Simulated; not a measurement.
Geometry (Å), basis def2-TZVPD:
```xyz
1

Al     0.00000     0.00000     0.00000
```

Output of a run of the program:

```
Functional definition: wB97X-V
integrals: 0.01 GiB planned
273 factors; their error is unknown
integrals: 0.04 GiB planned
81 factors; integrals over basis functions are off by at most 7.2e-5 eV
mean field: 0.10 GiB planned
mean field evaluation 1: about -6587.8313 eV, gradient 3.5e0 eV
mean field evaluation 2: about -6587.8460 eV, gradient 1.6e0 eV
mean field evaluation 4: about -6587.8475 eV, gradient 1.4e-1 eV
mean field evaluation 8: about -6587.8560 eV, gradient 8.3e-4 eV
mean field -6587.85596295 eV, -242.0992412291 hartree, gradient 3.4e-5 eV, S^2 0.000000; 0 other end points of the search recorded, 0 dependent functions left out
reference -6587.85596182 eV, -242.0992411878 hartree; 6, 6 occupied and 37, 37 virtual orbitals, 273 factors
Total energy: -6587.85596182 eV, -242.0992411878 hartree
```

Task: Write an input that produces this run.

Result: One answer among several that fit: 
Input:
```yaml
crystal:
  periodic: [false, false, false]
  atoms:
    - {symbol: Al, position_ang: [0.00000000, 0.00000000, 0.00000000]}
basis:
  gaussian:
    orbitals: def2-TZVPD
hamiltonian:
  xc: {name: wB97X-V}
total_charge: 1
scf: {lower_state_search: full}
```
